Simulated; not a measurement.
The numbers below are computed, except where a source is named.
Fe3+, configuration [Ar] 3d5. Code: a radial shooting solver on a logarithmic mesh with Libxc functionals. Model: scalar-relativistic Kohn-Sham, XLYP, spin-unpolarised, spherical densities, point nucleus.

Normalised radial functions P(r) = r R(r), r in bohr:

| r | 2p |
|---|---|
| 0.004309 | 0.0103 |
| 0.00561 | 0.0169 |
| 0.007306 | 0.0276 |
| 0.009513 | 0.0449 |
| 0.01239 | 0.0726 |
| 0.01613 | 0.1163 |
| 0.02117 | 0.1864 |
| 0.02757 | 0.2896 |
| 0.0359 | 0.4398 |
| 0.04674 | 0.6484 |
| 0.06086 | 0.9207 |
| 0.07925 | 1.2460 |
| 0.104 | 1.5964 |
| 0.1355 | 1.8779 |
| 0.1764 | 2.0043 |
| 0.2297 | 1.8936 |
| 0.2991 | 1.5363 |
| 0.3894 | 1.0302 |
| 0.5111 | 0.5322 |
| 0.6656 | 0.2072 |
| 0.8667 | 0.0553 |
| 1.128 | 0.0092 |
| 1.469 | 0.0008 |
| 1.929 | 0.0000 |
| 2.511 | 0.0000 |
| 3.27 | 0.0000 |
| 4.258 | 0.0000 |
| 5.545 | 0.0000 |
| 7.22 | 0.0000 |

2p: eigenvalue -737.19 eV, 0 radial nodes, <r> = 0.235 bohr, 90 % of the charge inside 0.386 bohr.

Run time: the run behind this took 0.09 s of wall time on one thread (processor not recorded).
